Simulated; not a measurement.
Reactions of ClH4PSi, SMILES `P[SiH2]Cl`.

Gas-phase electronic energies from the program, PBE0-D4/def2-TZVP geometries. CCSD(T)/CBS is the MP2 limit (def2-TZVPP, def2-QZVPP) plus CCSD(T) − MP2 in def2-TZVPP, frozen cores. This one scheme is used for every species. DFT in def2-TZVPP. B3LYP here is the variant with VWN-RPA as its local correlation; programs differ in this. For Ge, Se outer-core shells are correlated without core-valence functions, which leaves a few kJ/mol of doubt a bond. Scalar relativity is left out up to krypton. Each species was taken in one conformer, which may not be the lowest.

```
                                                          reaction  B3LYP-D4 (eV)  CCSD(T)/CBS(def2) (eV)
               `P[SiH2]Cl` + `C[SiH2]O` → `C[SiH2]OP` + `[SiH3]Cl`           0.28                    0.34
 `P[SiH2]Cl` + `S[Si](Cl)(Cl)Cl` → `Cl[SiH2]S[Si](Cl)(Cl)Cl` + PH₃          -0.50                   -0.48
                             `P[SiH2]Cl` + H₂S → `PS` + `[SiH3]Cl`           0.16                    0.19
           `P[SiH2]Cl` + `N[SiH](O)O` → `O[SiH](O)N[SiH2]Cl` + PH₃          -0.58                   -0.55
               `P[SiH2]Cl` + `N[SiH2]F` → `F[SiH2]N[SiH2]Cl` + PH₃          -0.49                   -0.49
`P[SiH2]Cl` + `C[NH][GeH2][Cl]` → `C[N]([SiH2]Cl)[GeH2][Cl]` + PH₃          -0.52                   -0.53
                         `P[SiH2]Cl` + H₂Se → `P[SiH2][SeH]` + HCl           0.33                    0.30
                 `P[SiH2]Cl` + `N=C(F)F` → `FC(F)=NP` + `[SiH3]Cl`           0.43                    0.51
               `P[SiH2]Cl` + `CNC(C)C` → `CC(C)N(C)[SiH2]Cl` + PH₃          -0.52                   -0.49
                    `P[SiH2]Cl` + `C[SeH]` → `C[Se][SiH2]Cl` + PH₃          -0.49                   -0.50
```

Largest T1 diagnostic: 0.014, for `FC(F)=NP`.

Wall-clock times of runs on species here (2 to 19 atoms): PBE0-D4/def2-TZVPP single point (24 runs), 0.2 to 4.5 s each on 2 to 4 threads, plus one NVIDIA H100 GPU for 4 of the runs; PBE0-D4/def2-TZVP vibrational analysis (19 runs), 1.5 s to 3.5 min each on 2 to 4 threads. They ran on various AMD EPYC, Arm Neoverse and Intel Xeon processors (where recorded). Some hosts and some GPUs were shared, and the program was a development build.
